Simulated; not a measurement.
The numbers below are computed, except where a source is named.
Db2.25+, 102.75 electrons, occupied as [Rn] 5f14 6d(up 1, down 1) 7s(up 0.5, down 0.25) (fractional occupations, a model configuration). Code: a radial shooting solver on a logarithmic mesh with Libxc functionals. Model: scalar-relativistic Kohn-Sham, PBE, spin-polarised, spherical densities, finite nucleus; Fermi nuclear charge, rms radius 5.96 fm (estimated from 0.836 A^(1/3) + 0.57 fm).

X-ray form factor f0, the Fourier transform of the density (f0(0) = 102.75):

sin(theta)/lambda (1/angstrom),f0 (electrons)
0.05,101.715
0.1,98.870
0.15,94.812
0.2,90.143
0.25,85.288
0.3,80.501
0.4,71.642
0.5,64.075
0.6,57.792
0.8,48.213
1,41.328
1.25,34.979
1.5,29.994
2,22.149

Cost: the run behind this needed 0.4 s of wall time on one thread (processor not recorded).
